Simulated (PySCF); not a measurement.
Screening by computed properties: pick the candidate that meets the target.

All species are isolated and taken at one optimised geometry, non-relativistic unless stated; the electronic structure was computed with PySCF and density fitting.

Dipoles, sizes and rotational constants follow the conformer. The torsions of the flexible species, by atom-mapped SMILES:
- `[CH2:1]=[C:2]=[C:3]([CH2:4][C@H:5]([F:6])[Cl:7])[C:8]([NH2:9])=[O:10]`: C2–C3–C4–C5 108°, C3–C4–C5–F6 -62°, C2–C3–C8–N9 4°, H–N9–C8–C3 -2°, H–N9–C8–C3 -178°
- `[CH3:1][C:2](=[O:3])[O:4][C:5](=[O:6])[CH2:7][CH:8]1[CH2:9][CH2:10]1`: C1–C2–O4–C5 165°, C2–O4–C5–O6 -18°, O4–C5–C7–C8 -76°, C5–C7–C8–C9 -77°
- `[CH3:1][CH2:2][O:3][CH2:4][CH:5]([CH3:6])[CH3:7]`: C1–C2–O3–C4 -71°, C2–O3–C4–C5 -171°, O3–C4–C5–C6 -65°
- `[CH3:1][S:2][CH2:3][CH2:4][SiH2:5][Si@@H:6]([CH3:7])[SiH3:8]`: C1–S2–C3–C4 -66°, S2–C3–C4–Si5 -45°, C3–C4–Si5–Si6 -47°, C4–Si5–Si6–C7 -154°
- `[CH3:1][C:2]([CH3:3])([CH3:4])[NH2:5]`: H–N5–C2–C1 -59°, H–N5–C2–C1 60°
- `[CH3:1][C@:2]1([O:3][CH:4]([F:5])[F:6])[CH2:7][CH2:8][O:9]1`: C1–C2–O3–C4 76°, C2–O3–C4–F5 -94°
- `[CH3:1][CH2:2][CH2:3][NH:4][CH3:5]`: C1–C2–C3–N4 174°, C2–C3–N4–C5 178°

(1) Wanted: smallest rotational constant below 0.5 GHz (GFN2-xTB) and HOMO–LUMO gap below 6.7 eV (PBE0/pcSseg-1), at GFN2-xTB geometries. Which candidate meets both?
A. `CCOCC(C)C`
B. `CC(=O)OC(=O)CC1CC1`
C. `C[C@]1(OC(F)F)CCO1`
D. `CC(C)(C)N`
E. `CSCC[SiH2][Si@@H](C)[SiH3]`
F. `C=C=C(C[C@H](F)Cl)C(N)=O`
G. `CC1=PC(C)=C(C)S1`

(2) Wanted: HOMO energy between -7 eV and -6.4 eV (PBE0/pcSseg-1) and dipole moment below 5 D (PBE0/pcSseg-1), at GFN2-xTB geometries. Which candidate meets both?
A. `CSCC[SiH2][Si@@H](C)[SiH3]`
B. `C[C@]1(OC(F)F)CCO1`
C. `O(CC)CC(C)C`
D. `C=C=C(C[C@H](F)Cl)C(N)=O`
E. `CC(=O)OC(=O)CC1CC1`
F. `CCCNC`

Answers

(1) E. Computed values:
```csv
species,smallest rotational constant,HOMO–LUMO gap
CSCC[SiH2][Si@@H](C)[SiH3],0.478 GHz,5.96 eV
C=C=C(C[C@H](F)Cl)C(N)=O,0.546 GHz,6.50 eV
CC(=O)OC(=O)CC1CC1,0.669 GHz,6.91 eV
CC1=PC(C)=C(C)S1,0.852 GHz,5.33 eV
C[C@]1(OC(F)F)CCO1,0.975 GHz,9.51 eV
CCOCC(C)C,1.140 GHz,8.78 eV
CC(C)(C)N,4.508 GHz,7.90 eV
```

(2) A. Computed values:
```csv
species,HOMO energy,dipole moment
C[C@]1(OC(F)F)CCO1,-8.22 eV,3.81 D
C=C=C(C[C@H](F)Cl)C(N)=O,-7.75 eV,5.29 D
CC(=O)OC(=O)CC1CC1,-7.65 eV,4.21 D
O(CC)CC(C)C,-7.25 eV,1.17 D
CSCC[SiH2][Si@@H](C)[SiH3],-6.47 eV,1.40 D
CCCNC,-6.28 eV,0.96 D
```

Time and hardware: 8 timed runs behind this (PBE0/pcSseg-1 NMR shielding; inputs of 16 to 24 atoms) needed 12 s to 1.9 min of wall time each (median 50 s), on one thread of Arm Neoverse N1 or Intel Xeon Platinum 8259CL (where recorded). Some hosts were shared with other jobs.
